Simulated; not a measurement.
Values are calculated unless marked as measured or tabulated.
All-electron atom: Po50+ in [Ar] 3d10 4s2 4p4. Level of theory: Dirac Kohn-Sham, PBE, spin-unpolarised, spherical densities, point nucleus; open shells are shared between the two j in proportion to 2j + 1 (a radial shooting solver on a logarithmic mesh with Libxc functionals).

Normalised radial functions P(r) = r R(r) (large component), r in bohr:

```
   r/bohr * 3p3/2, o 4p3/2 (the largest magnitude, 2.6, reaches the edge; | marks zero, & curves that meet)
0.0007593                             &
0.0009653                             &
 0.001227                             &
 0.001547                             &
 0.001967                             &
 0.002501                             &
 0.003179                             o*
 0.004042                             |&
 0.005138                             |o*
 0.006479                             | o*
 0.008237                             | o *
  0.01047                             |  o *
  0.01331                             |   o  *
  0.01692                             |     o   *
  0.02151                             |      o     *
  0.02713                             |        o     *
  0.03449                             |        o       *
  0.04384                             |        o      *
  0.05574                             |    o     *
  0.07085                             o  *
  0.09007                    * o      |
   0.1145         *      o            |
   0.1444  *              o           |
   0.1836   *                    o    |
   0.2334          *                  |       o
   0.2967                   *         |                  o
   0.3771                         *   |                   o
   0.4794                            *|             o
   0.6046                             *     o
   0.7686                             *o
   0.9771                             &
```

3p3/2: eigenvalue -5754.3 eV, 1 radial node at r = 0.0749 bohr, <r> = 0.172 bohr, 90 % of the charge inside 0.256 bohr. 4p3/2: eigenvalue -2844.4 eV, 2 radial nodes at r = 0.0699, 0.201 bohr, <r> = 0.349 bohr, 90 % of the charge inside 0.497 bohr.

Timing: the run behind this took 0.13 s (wall time) on one thread (processor not recorded).
